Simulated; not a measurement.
Correlation energies from several functionals, in hartree. Species: Xe26+ [Ar] 3d10; Ra2+ [Rn]; Pa5+ [Rn]. Method: non-relativistic Kohn-Sham, r2SCAN, spin-polarised, spherical densities, point nucleus; meta-GGA in the generalised Kohn-Sham scheme; computed with a radial shooting solver on a logarithmic mesh with Libxc functionals. Every spin shell is full or empty, so the densities are truly spherical. Functionals are evaluated on that one density, not self-consistently.

[
 {"functional": "PW92", "Xe26+": "-3.2892", "Ra2+": "-9.1250", "Pa5+": "-9.3008"},
 {"functional": "PZ", "Xe26+": "-3.2961", "Ra2+": "-9.1360", "Pa5+": "-9.3127"},
 {"functional": "Wigner", "Xe26+": "-1.5511", "Ra2+": "-4.6659", "Pa5+": "-4.6859"},
 {"functional": "PBE", "Xe26+": "-1.6033", "Ra2+": "-5.3971", "Pa5+": "-5.4825"},
 {"functional": "LYP", "Xe26+": "-1.5280", "Ra2+": "-4.7176", "Pa5+": "-4.7749"},
 {"functional": "P86", "Xe26+": "-1.9654", "Ra2+": "-6.0640", "Pa5+": "-6.1640"},
 {"functional": "PW91", "Xe26+": "-1.7905", "Ra2+": "-5.7881", "Pa5+": "-5.8861"},
 {"functional": "AM05", "Xe26+": "-3.0571", "Ra2+": "-8.6123", "Pa5+": "-8.7842"},
 {"functional": "OP (B88)", "Xe26+": "-1.5349", "Ra2+": "-4.6350", "Pa5+": "-4.7007"},
 {"functional": "revTPSS", "Xe26+": "-1.6194", "Ra2+": "-5.4382", "Pa5+": "-5.5214"},
 {"functional": "SCAN", "Xe26+": "-1.5794", "Ra2+": "-5.4123", "Pa5+": "-5.5015"},
 {"functional": "Tao-Mo", "Xe26+": "-1.5441", "Ra2+": "-5.2794", "Pa5+": "-5.3674"}
]

Cost: 3 timed runs behind this took 0.26 to 0.51 s of wall time each, on one thread (processor not recorded).
